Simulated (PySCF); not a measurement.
C8H24MoN4, SMILES C[N](C)[Mo]([N](C)C)([N](C)C)[N](C)C (GFN2-xTB optimised geometry):

```
37

Mo    -0.598     0.090     0.000
N     -0.894    -1.333    -1.298
C     -1.146    -1.268    -2.717
C     -0.715    -2.709    -0.906
H     -0.286    -1.652    -3.291
H     -2.018    -1.881    -2.990
H     -1.343    -0.244    -3.034
H     -1.620    -3.304    -1.102
H      0.113    -3.175    -1.463
H     -0.490    -2.755     0.162
N     -1.937     1.555     0.000
C     -1.475     1.933    -1.297
C     -2.125     2.654     0.911
H     -2.233     1.815    -2.082
H     -1.078     2.961    -1.334
H     -0.595     1.232    -1.511
H     -1.217     3.283     0.999
H     -2.951     3.304     0.585
H     -2.374     2.259     1.899
N      1.352     0.090     0.000
C      2.231     0.929    -0.775
C      2.141    -0.861     0.749
H      2.951     1.459    -0.133
H      2.816     0.338    -1.499
H      1.653     1.676    -1.325
H      2.758    -1.475     0.074
H      2.826    -0.354     1.448
H      1.483    -1.521     1.317
N     -0.998    -0.484     1.767
C     -0.313     0.010     2.937
C     -2.145    -1.268     2.143
H     -0.999     0.572     3.590
H      0.106    -0.813     3.534
H      0.498     0.672     2.625
H     -1.849    -2.173     2.694
H     -2.826    -0.695     2.791
H     -2.681    -1.561     1.239
```

Calculation: CAM-B3LYP/def2-SVP, def2 effective core potentials past Kr run with PySCF.

What are the frontier orbital energies and the dipole moment?

HOMO-2 -7.29 eV, HOMO-1 -6.60 eV, HOMO -5.51 eV, LUMO 0.87 eV, LUMO+1 1.39 eV; dipole moment 0.75 D.

On the same geometry PySCF with PBE/def2-SVP, def2 effective core potentials past Kr gives HOMO-2 -4.74 eV, HOMO-1 -4.13 eV, HOMO -2.58 eV, LUMO -1.13 eV, LUMO+1 -0.36 eV; dipole moment 0.51 D.
